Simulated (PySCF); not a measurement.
A species of formula C4H5FO2 has this rotational fingerprint, computed with PBE0/pcSseg-1 in PySCF (dipole) on a GFN2-xTB geometry, gas phase:

* Rotational constants: A = 4170, B = 1707, C = 1230 MHz
* Dipole components: |μa| = 1.21 D, |μb| = 0.50 D, |μc| = 0.00 D
* Inertial defect: -6.45 u·Å²
* κ: -0.68

Question: Which candidate fits, each taken in the one conformer that was computed?
A. `[CH3:1][C:2](=[C:3]=[O:4])[O:5][CH2:6][F:7]` with C1–C2–O5–C6 180°, C2–O5–C6–F7 180°
B. `[O:1]=[C:2]1[CH2:3][O:4][C@@H:5]([F:6])[CH2:7]1` with O1–C2–C3–O4 -172°, C2–C3–O4–C5 -25°, C3–O4–C5–F6 -87°, O4–C5–C7–C2 -24°

Answer: A. It is CC(=C=O)OCF, an asymmetric top, point group Cs. The candidates at the same level (rigid rotor, commonest isotopes):

```json
{"SMILES": "O=C1CO[C@@H](F)C1", "A (MHz)": "5140", "B (MHz)": "2258", "C (MHz)": "1881", "μa (D)": "0.50", "μb (D)": "0.01", "μc (D)": "1.55", "Δ (u·Å²)": "-53.42", "point group": "C1", "rotor": "asymmetric top"}
{"SMILES": "CC(=C=O)OCF", "A (MHz)": "4170", "B (MHz)": "1707", "C (MHz)": "1230", "μa (D)": "1.21", "μb (D)": "0.50", "μc (D)": "0.00", "Δ (u·Å²)": "-6.45", "point group": "Cs", "rotor": "asymmetric top"}
```

`O=C1CO[C@@H](F)C1` has C 53 % too high. In the right answer the mirror of this Cs structure is the ab plane, so μc vanishes by symmetry. No structure here is proved a minimum.

Time and hardware: of two timed runs behind this (PBE0/pcSseg-1 NMR shielding; inputs of 12 atoms), the shorter took 12 s of wall time and the longer 14 s, on one thread of Arm Neoverse V1 or Arm Neoverse V2. The hosts were shared with other jobs, which can slow a run.
